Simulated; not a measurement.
All-electron atom: Am+ in [Rn] 5f6 6d1 7p1 (not the ground configuration). Calculated with a radial shooting solver on a logarithmic mesh with Libxc functionals: scalar-relativistic Kohn-Sham, PBE, spin-polarised, spherical densities, point nucleus; open shells are filled with parallel spins first (spin-orbit coupling, left out, can overturn this in heavy ions).

Radial electron density D(r) = 4 pi r^2 rho(r):

r (bohr),D(r) (e/bohr),spin D(r)
0.003176,91.53,-0.000249
0.003727,103.5,-0.000264
0.004373,115.0,-0.000266
0.005173,125.5,-0.000250
0.006071,133.2,-0.000210
0.007124,137.8,-0.000141
0.008427,138.6,-0.0000306
0.00989,135.7,0.000108
0.01161,130.3,0.000273
0.01373,124.2,0.000455
0.01611,121.2,0.000609
0.01891,123.8,0.000711
0.02236,134.8,0.000739
0.02625,152.0,0.000703
0.0308,171.2,0.000710
0.03643,185.9,0.00109
0.04275,187.8,0.00254
0.05017,176.8,0.00666
0.05935,159.1,0.0176
0.06965,149.4,0.0416
0.08174,155.2,0.0914
0.09669,172.9,0.193
0.1135,182.6,0.360
0.1332,170.3,0.612
0.1575,139.1,0.950
0.1848,116.2,1.26
0.2169,116.7,1.42
0.2566,130.8,1.27
0.3011,130.1,0.800
0.3534,105.3,0.227
0.418,70.78,-0.0183
0.4905,50.40,0.500
0.5756,44.51,1.82
0.6809,41.76,3.62
0.7991,34.84,5.02
0.9377,25.80,5.61
1.109,18.49,5.28
1.302,14.21,4.37
1.528,10.89,3.23
1.807,7.427,2.13
2.121,4.453,1.36
2.489,2.346,0.884
2.944,1.153,0.631
3.455,0.6695,0.518
4.054,0.4703,0.437
4.796,0.3329,0.328
5.628,0.2062,0.206
6.604,0.1031,0.103
7.813,0.03812,0.0381
9.168,0.01078,0.0108
10.76,0.002086,0.00209
12.73,0.0002326,0.000233

D(r) has 4 maxima, at r = 0.00803, 0.0404, 0.113, 0.278 bohr, and minima at 0.0164, 0.0713, 0.199 bohr, inside which lie 1.83, 10.80, 30.13 electrons.

Run time: the calculation behind this took 0.84 s (wall time) on one thread (processor not recorded).
